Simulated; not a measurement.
Effect of the nuclear size on neutral radium, [Rn] 7s2. Calculated with a radial shooting solver on a logarithmic mesh with Libxc functionals: Dirac Kohn-Sham, relativistic LDA (MacDonald-Vosko exchange, VWN5 correlation), spin-unpolarised, spherical densities, finite nucleus; Fermi nuclear charge, rms radius 5.7211 fm. The rms radius is varied about that value; shifts are against it.

rms radius (fm)  total energy shift (eV)  density at nucleus (e/bohr^3)  1s1/2 shift (meV)  2s1/2 shift (meV)  5p1/2 shift (meV)  6s1/2 shift (meV)  6p1/2 shift (meV)  7s1/2 shift (meV)  7p1/2 (empty) shift (meV)
5.0861                             -50.5                      4.629e+06             -19700              -3170              0.545              -7.08               1.14             -0.375                      0.379
5.498                              -18.1                      4.449e+06              -7040              -1140              0.194              -2.53              0.409             -0.134                      0.136
5.7211                                 0                      4.359e+06              0.000              0.000              0.000              0.000              0.000              0.000                      0.000
6.1216                              33.3                      4.211e+06              13000               2090             -0.352               4.67             -0.752              0.248                     -0.250
7.0427                               114                       3.92e+06              44400               7170              -1.18               16.0              -2.57              0.847                     -0.855

Slopes of the eigenvalues against <r^2> in GHz/fm^2, as finite differences over the two radii next to the reference (eigenvalue slopes, not the field-shift constants of lines): 1s1/2 668000, 2s1/2 108000, 5p1/2 -18.2, 6s1/2 240, 6p1/2 -38.7, 7s1/2 12.7, 7p1/2 (empty) -12.9.

Cost: 5 timed runs behind this took 0.21 s of wall time each, on one thread (processor not recorded).
